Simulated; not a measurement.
C4H11AlClN, singlet, geometry from GFN2-xTB (such geometries of metal compounds can be far from the true shape), atoms displaced at random by about 0.03 Å a coordinate; PBE/STO-3G, gradient.

The program was given this input:
Input:
```yaml
crystal:
  periodic: [false, false, false]
  atoms:
    - {symbol: Al, position_ang: [-0.80991485, 0.28902260, -0.49676228]}
    - {symbol: Cl, position_ang: [-1.93067188, -1.26073546, 0.14145618]}
    - {symbol: C, position_ang: [-1.28943275, 1.37303140, -2.09335747]}
    - {symbol: H, position_ang: [-0.61102171, 1.34840490, -2.82279049]}
    - {symbol: H, position_ang: [-1.38137334, 2.42647200, -1.78273758]}
    - {symbol: H, position_ang: [-2.21762799, 0.98352244, -2.46677182]}
    - {symbol: N, position_ang: [0.81784283, 0.50691035, 0.39511785]}
    - {symbol: C, position_ang: [1.68028662, 1.56888569, -0.08870566]}
    - {symbol: C, position_ang: [1.30474259, -0.32616812, 1.44175658]}
    - {symbol: C, position_ang: [2.46276092, -1.24013232, 1.02644123]}
    - {symbol: H, position_ang: [2.65601677, 1.19653841, -0.44781729]}
    - {symbol: H, position_ang: [1.96117418, 2.30492049, 0.73447889]}
    - {symbol: H, position_ang: [1.20326114, 2.15022139, -0.85494127]}
    - {symbol: H, position_ang: [1.66339874, 0.44017327, 2.23147329]}
    - {symbol: H, position_ang: [0.50405738, -0.82500169, 1.88620979]}
    - {symbol: H, position_ang: [3.37779004, -0.66385690, 0.68480785]}
    - {symbol: H, position_ang: [2.71765633, -1.77790537, 1.89530695]}
    - {symbol: H, position_ang: [2.16667732, -1.82391119, 0.21443188]}
basis:
  gaussian:
    orbitals: STO-3G
hamiltonian:
  xc: pbe
output: {forces: true}
```

What the program printed (banner, timings and long lists left out):

```
Functional definition: PBE
701 factors; integrals over basis functions are off by at most 5.1e-5 eV
mean field evaluation 1: about -24632.1833 eV, gradient 3.3e1 eV
mean field evaluation 2: about -24613.5558 eV, gradient 8.4e1 eV
mean field evaluation 4: about -24635.8374 eV, gradient 3.7e0 eV
mean field evaluation 8: about -24635.7098 eV, gradient 9.3e-2 eV
mean field -24635.70977971 eV, -905.3456357205 hartree, gradient 7.1e-5 eV, S^2 0.000000; 0 other end points of the search recorded, 0 dependent functions left out
the calculation of the forces begins
reference -24635.70981128 eV, -905.3456368808 hartree; 36, 36 occupied and 18, 18 virtual orbitals, 701 factors
Total energy: -24635.70981128 eV, -905.3456368808 hartree
Atom 0 at    -0.809915     0.289023    -0.496762 Å, force     3.376412     2.186516    -0.557777 eV/Å
Atom 1 at    -1.930672    -1.260735     0.141456 Å, force    -1.072099    -1.365262     0.645143 eV/Å
Atom 2 at    -1.289433     1.373031    -2.093357 Å, force    -2.230677    -0.251448     5.720198 eV/Å
Atom 3 at    -0.611022     1.348405    -2.822790 Å, force     3.837327    -0.391067    -3.904725 eV/Å
Atom 4 at    -1.381373     2.426472    -1.782738 Å, force    -0.413852    -0.029007    -0.112728 eV/Å
Atom 5 at    -2.217628     0.983522    -2.466772 Å, force    -1.105313     0.004494    -0.458303 eV/Å
Atom 6 at     0.817843     0.506910     0.395118 Å, force    -5.140820     0.278660    -3.849013 eV/Å
Atom 7 at     1.680287     1.568886    -0.088706 Å, force     1.668012     0.679942     2.007337 eV/Å
Atom 8 at     1.304743    -0.326168     1.441757 Å, force     3.104998     3.561986     1.373393 eV/Å
Atom 9 at     2.462761    -1.240132     1.026441 Å, force     1.576156     2.795927     0.231761 eV/Å
Atom 10 at     2.656017     1.196538    -0.447817 Å, force     0.346966    -0.124226    -0.482905 eV/Å
Atom 11 at     1.961174     2.304920     0.734479 Å, force    -0.252769    -0.402159    -0.340807 eV/Å
Atom 12 at     1.203261     2.150221    -0.854941 Å, force    -0.628973     0.595375    -1.210544 eV/Å
Atom 13 at     1.663399     0.440173     2.231473 Å, force     0.084701    -1.370985    -0.271303 eV/Å
Atom 14 at     0.504057    -0.825002     1.886210 Å, force    -2.254677    -2.021894     1.132563 eV/Å
Atom 15 at     3.377790    -0.663857     0.684808 Å, force    -0.962993    -0.315369     0.489705 eV/Å
Atom 16 at     2.717656    -1.777905     1.895307 Å, force     0.822564    -1.761418     1.469059 eV/Å
Atom 17 at     2.166677    -1.823911     0.214432 Å, force    -0.754963    -2.070062    -1.881054 eV/Å
Dipole moment:     0.287032     0.404112    -0.110009 e Å
```
